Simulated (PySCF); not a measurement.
Continuum solvent and chemical shifts

Numbering as in the mapped SMILES `[F:1][C@@H:2]1[CH2:3][CH2:4][CH2:5][O:6][CH2:7][C@H:8]1[F:9]`. Hydrogens are named by the atom that carries them. Ha(C3), Ha(C4), Ha(C5), Ha(C7) are cis to F1 on the ring; Hb(C3), Hb(C4), Hb(C5), Hb(C7) are trans to F1 on the ring.

GIAO PBE0/pcSseg-1 in PySCF on one PBE0-D3(BJ)/def2-SVP conformer, non-relativistic, equivalent nuclei averaged. Solvents enter as an IEF-PCM continuum (benzene with ε = 2.3, chloroform with ε = 4.7) around the gas-phase geometry. Shifts are referred to CFCl3, TMS computed in the same medium.

In benzene, δ in ppm: F9 -191.3, F1 -196.1, C8 99.2, C2 97.8, C7 77.7, C5 77.0, C3 32.3, C4 30.4, H(C2) 4.77, H(C8) 4.34, Hb(C7) 4.34, Hb(C5) 4.04, Ha(C7) 3.31, Ha(C5) 2.92. Dipole moment 3.88 D.

Question: How does each δ change in the more polar medium?

Answer: 
```csv
atoms,environment,"Δδ, chloroform"
F9,fluorine on an sp3 carbon,-1.7
F1,fluorine on an sp3 carbon,-1.2
C8,sp3 CH bonded to F,+0.5
C2,sp3 CH bonded to F,+0.7
C7,sp3 CH2 bonded to O,+0.1
C5,sp3 CH2 bonded to O,+0.1
C3,sp3 CH2 in a ring,+0.1
C4,sp3 CH2 in a ring,+0.1
H(C2),hydrogen on an sp3 CH bonded to F,+0.02
H(C8),hydrogen on an sp3 CH bonded to F,+0.08
Hb(C7),hydrogen on an sp3 CH2 bonded to O,-0.01
Hb(C5),hydrogen on an sp3 CH2 bonded to O,0.00
Ha(C7),hydrogen on an sp3 CH2 bonded to O,+0.12
Ha(C5),hydrogen on an sp3 CH2 bonded to O,+0.08
```

Changes are relative to benzene. The dipole moment becomes 4.13 D in chloroform.

Question: Which nuclei move most (in ppm), and what does the model miss?

Answer: F9 (fluorine on an sp3 carbon, -1.7 ppm) in chloroform. A continuum only polarises the solute; specific hydrogen bonds, the anisotropy of aromatic solvents and changes of geometry or conformer are outside it.

Timing: of two timed runs behind this (PBE0/pcSseg-1 NMR shielding; inputs of 19 atoms), the shorter took 70 s of wall time and the longer 72 s, on one thread (processor not recorded).
